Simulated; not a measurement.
Reactions of C2H6F2Si2, SMILES `FC1(F)C[SiH]1[SiH3]`.

Program: an electronic-structure code. Geometries: PBE0-D4/def2-TZVP. ΔE: electronic, gas phase. CCSD(T)/CBS is the MP2 limit (def2-TZVPP, def2-QZVPP) plus CCSD(T) − MP2 in def2-TZVPP, frozen cores. DFT in def2-TZVPP. B3LYP here is the variant with VWN-RPA as its local correlation; programs differ in this. def2 core potentials past Kr. For Ga, Te outer-core shells are correlated without core-valence functions, which leaves a few kJ/mol of doubt a bond. Scalar relativity is left out up to krypton. One conformer a species, not always the lowest. Close contacts that the SMILES don't draw, and that count in the energies: H···Al 2.01 Å in `[AlH2][SiH2][SiH2][SiH3]`.

```csv
reaction,B2PLYP (kcal/mol),B3LYP-D4 (kcal/mol)
`FC1(F)C[SiH]1[SiH3]` + `CC[TeH]` → `CC[Te][SiH3]` + `FC1(F)C[SiH2]1`,-11.1,-10.5
`FC1(F)C[SiH]1[SiH3]` + `NC(N)=O` → `NC(=O)N[SiH3]` + `FC1(F)C[SiH2]1`,-10.0,-9.1
`FC1(F)C[SiH]1[SiH3]` + `[AlH2][SiH2][SiH3]` → `[AlH2][SiH2][SiH2][SiH3]` + `FC1(F)C[SiH2]1`,0.4,-0.8
`FC1(F)C[SiH]1[SiH3]` + `O[Si]1(Cl)CO1` → `[SiH3]O[Si]1(Cl)CO1` + `FC1(F)C[SiH2]1`,-22.4,-21.8
`FC1(F)C[SiH]1[SiH3]` + `OBOCF` → `FC1(F)C[SiH2]1` + `OB([SiH3])OCF`,10.5,10.5
`FC1(F)C[SiH]1[SiH3]` + `[CH3][Ga]([CH3])[OH]` → `[CH3][Ga]([CH3])[O][SiH3]` + `FC1(F)C[SiH2]1`,-23.1,-22.4
`FC1(F)C[SiH]1[SiH3]` + `NC(N)(F)F` → `NC(F)(F)N[SiH3]` + `FC1(F)C[SiH2]1`,-8.0,-7.5
```

Q: Give the CCSD(T)/CBS values in the same order. (Estimate.)

A: the program gave: -11.5, -9.8, -1.5, -21.5, 10.5, -22.0, -7.7 kcal/mol.

Largest T1 diagnostic: 0.014, for `[AlH2][SiH2][SiH2][SiH3]`.

Wall times of runs on species here (8 to 14 atoms): PBE0-D4/def2-TZVPP single point (16 runs), 1.2 to 9.6 s each on 2 to 4 threads, plus one NVIDIA H100 GPU for 2 of the runs; CCSD(T)/def2-TZVPP single point (16 runs), 4.5 s to 7.5 min each on 2 to 4 threads, plus one NVIDIA H100 GPU for 2 of the runs. They ran on various AMD EPYC, Arm Neoverse and Intel Xeon processors (where recorded). Some hosts and some GPUs were shared, so the times are rough. The program was a development build.
